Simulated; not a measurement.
Species: Bk9+. Configuration: [Hg] 5f6 6p2.

Calculated with a radial shooting solver on a logarithmic mesh with Libxc functionals: non-relativistic Kohn-Sham, LDA (Slater exchange, Perdew-Wang correlation), spin-unpolarised, spherical densities, point nucleus; relativity is left out, which matters for an element this heavy.

Energy parts (hartree):
| part | energy |
|---|---|
| total | -29072.7505 |
| kinetic | 29065.4126 |
| electron-nucleus | -68559.7776 |
| Hartree | 10880.6697 |
| exchange-correlation | -459.0552 |

Orbitals (lengths in bohr, moments of r in powers of bohr; r(90%) holds 90 % of the orbital's charge):
| orbital | occ. | eigenvalue (hartree) | r(90%) |
|---|---|---|---|
| 1s | 2 | -4123.446 | 0.0277 |
| 2s | 2 | -727.0445 | 0.0996 |
| 2p | 6 | -705.0239 | 0.0884 |
| 3s | 2 | -190.0366 | 0.235 |
| 3p | 6 | -179.1019 | 0.227 |
| 3d | 10 | -158.6041 | 0.203 |
| 4s | 2 | -52.79450 | 0.485 |
| 4p | 6 | -47.64832 | 0.488 |
| 4d | 10 | -38.00782 | 0.491 |
| 4f | 14 | -24.56467 | 0.485 |
| 5s | 2 | -15.23381 | 0.970 |
| 5p | 6 | -13.15635 | 1.01 |
| 5d | 10 | -9.46751 | 1.12 |
| 6s | 2 | -5.57539 | 1.95 |
| 5f | 6 | -5.06173 | 1.46 |
| 6p | 2 | -4.86931 | 2.09 |

The highest occupied level is 6p at -132.50 eV. For comparison, the ionisation energy in NIST's Atomic Spectra Database is 147 eV (theoretical). In exact Kohn-Sham theory the highest level is minus the ionisation energy, but local and semilocal functionals leave it too shallow, through self-interaction and a potential that decays too fast; potentials with the right tail come closer. Summed over all electrons, <r^2> = 31.50 bohr^2, which gives a Langevin (diamagnetic) susceptibility term of -24.9 x 10^-6 cm^3/mol. The electron density at the nucleus is 6.592e+05 e/bohr^3. Virial ratio -V/T = 2.00025. The density falls to 0.001 e/bohr^3 at r = 2.79 bohr.

Beside tabulated values, note that spin-unpolarised runs miss the spin-polarisation part of the exchange energy of open shells.

Timing: the calculation behind this took 0.23 s of wall time on one thread (processor not recorded).
